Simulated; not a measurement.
Reactions of C$_{2}$H$_{7}$AlTe (`C[CH2][AlH][TeH]`).

Computed with an electronic-structure code on PBE0-D4/def2-TZVP structures; ΔE is electronic, products minus reactants. CBS: MP2 limit from def2 TZ/QZ plus the TZ coupled-cluster correction, frozen cores. This one scheme is used for every species. def2 core potentials past Kr. For Br, I, Te outer-core shells are correlated without core-valence functions, which leaves a few kJ/mol of doubt a bond. Scalar relativity is left out up to krypton. Each species was taken in one conformer, which may not be the lowest.

(1) Order these by ΔE at CCSD(T)/CBS, lowest first. (Estimate.)
A. `C[CH2][AlH][TeH]` + SiH₄ → `[SiH3][CH2][AlH][TeH]` + CH₄
B. `C[CH2][AlH][TeH]` + HBr → `C[CH2][AlH][Br]` + H₂Te
C. `C[CH2][AlH][TeH]` + `BSC` → `CSB[TeH]` + `C[CH2][AlH2]`
D. `C[CH2][AlH][TeH]` + `FCS` → `FC(S)[TeH]` + `C[CH2][AlH2]`
E. `C[CH2][AlH][TeH]` + `[SiH3]I` → `[SiH3][TeH]` + `C[CH2][AlH][I]`
F. `C[CH2][AlH][TeH]` → `[AlH2][CH2]C[TeH]`
G. `C[CH2][AlH][TeH]` + `C[SiH3]` → `[SiH3][CH2][AlH][TeH]` + ethane
H. `C[CH2][AlH][TeH]` + H₂S → `C[CH2][AlH][SH]` + H₂Te

Largest T1 diagnostic: 0.014, for `BSC`.

Answers

(1) A (-73.8 kJ/mol), B (-42.1 kJ/mol), G (-24.9 kJ/mol), E (-9.4 kJ/mol), H (+8.6 kJ/mol), C (+77.3 kJ/mol), F (+164.5 kJ/mol), D (+183.3 kJ/mol).

Wall times of runs on species here (2 to 11 atoms): PBE0-D4/def2-TZVP relaxation (20 runs), 0.6 to 83 s each; PBE0-D4/def2-TZVP vibrational analysis (17 runs), 1.5 s to 6.4 min each. They ran on 2 to 4 threads of various AMD EPYC, Arm Neoverse and Intel Xeon processors (where recorded). Some hosts were shared, so the times are rough. The program was a development build.
